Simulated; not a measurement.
Series CuX(AsH3): vertical IE (eV) at several levels, gas phase, relaxed structures. Singlets are spin-restricted. Names give formal oxidation states. A dash marks a value that wasn't run or was left out as unsound. The structures are stationary points that may keep the symmetry of their start. Remarks come from the PBE and PBE0 runs and from stability tests at other levels; not every state was tested. HOMO above LUMO (over both spins in singlets and doublets, within one spin in higher multiplets; at PBE or PBE0), or a gap under 0.15 eV within one spin, warns that the state may not be the lowest or that an electron is smeared out.

| species | state | geometry | PBE-D4/def2-TZVP | r2SCAN-D4/def2-TZVP | PBE0-D4/def2-TZVP | remarks |
| --- | --- | --- | --- | --- | --- | --- |
| Cu(AsH3)H (CuAsH4) | singlet to doublet | B3LYP-D4/def2-TZVP | 8.46 | 8.34 | 8.27 | – |
| Cu(AsH3)(SH) (CuAsH4S) | singlet to doublet | B3LYP-D4/def2-SVP | 7.82 | 7.79 | 7.83 | – |
| Cu(AsH3)(CN) (CH3AsCuN) | singlet to doublet | B3LYP-D4/def2-SVP | 9.50 | 9.49 | 9.68 | – |
| Cu(AsH3)(OH) (CuAsOH4) | singlet to doublet | PBE-D4/def2-TZVP | 8.36 | 8.27 | 8.31 | – |
| Cu(AsH3)(NH2) (CuAsNH5) | singlet to doublet | PBE0-D4/def2-SVP | 7.40 | 7.26 | 7.27 | – |
| Cu(AsH3)(SiH3) (CuSiAsH6) | singlet to doublet | PBE0-D4/def2-SVP | 8.13 | 8.07 | 8.05 | – |
| Cu(AsH3)Me (CH6AsCu) | singlet to doublet | B3LYP-D4/def2-SVP | 7.93 | 7.78 | 7.77 | – |
| Cu(AsH3)(vinyl) (C2H6AsCu) | singlet to doublet | PBE0-D4/def2-SVP | 7.88 | 7.79 | 7.84 | – |
| Cu(AsH3)(SeMe) (CH6AsCuSe) | singlet to doublet | PBE-D4/def2-SVP | 7.12 | 7.11 | 7.10 | – |
| Cu(AsH3)(OMe) (CH6AsCuO) | singlet to doublet | r2SCAN-D4/def2-SVP | 7.64 | 7.58 | 7.65 | – |
| Cu(AsH3)(SMe) (CH6AsCuS) | singlet to doublet | PBE0-D4/def2-SVP | 7.23 | 7.19 | 7.22 | – |
| Cu(AsH3)(N(SiH3)2) (CuSi2AsNH9) | singlet to doublet | r2SCAN-D4/def2-SVP | 7.65 | 7.66 | 7.78 | – |
| Cu(AsH3)Ph (C6H8AsCu) | singlet to doublet | r2SCAN-D4/def2-SVP | 7.63 | – | 7.70 | restricted SCF unstable in HF, gap within one spin near zero at PBE or PBE0 (+1 doublet) |

Over the 12 species that have every level, the mean is 7.93 at PBE-D4/def2-TZVP, 7.86 at r2SCAN-D4/def2-TZVP, 7.90 at PBE0-D4/def2-TZVP.

Time and hardware: 129 timed runs behind this (inputs of 6 to 16 atoms) needed 0.75 to 45 s of wall time each (median 8 s), on 2 to 4 threads of various AMD EPYC, Arm Neoverse and Intel Xeon processors, plus one NVIDIA H100 GPU for 9 of the runs. Among them: PBE-D4/def2-TZVP single point (39 runs, 6 to 16 atoms), 0.75 to 20 s each on 2 to 4 threads, plus one NVIDIA H100 GPU for 3 of the runs; r2SCAN-D4/def2-SVP relaxation (3 runs, 10 to 16 atoms), 18 to 26 s each on 2 to 4 threads, plus one NVIDIA H100 GPU for one of the runs. This isn't a like-for-like benchmark. The hosts and some GPUs were shared with other jobs. The program was a development build.
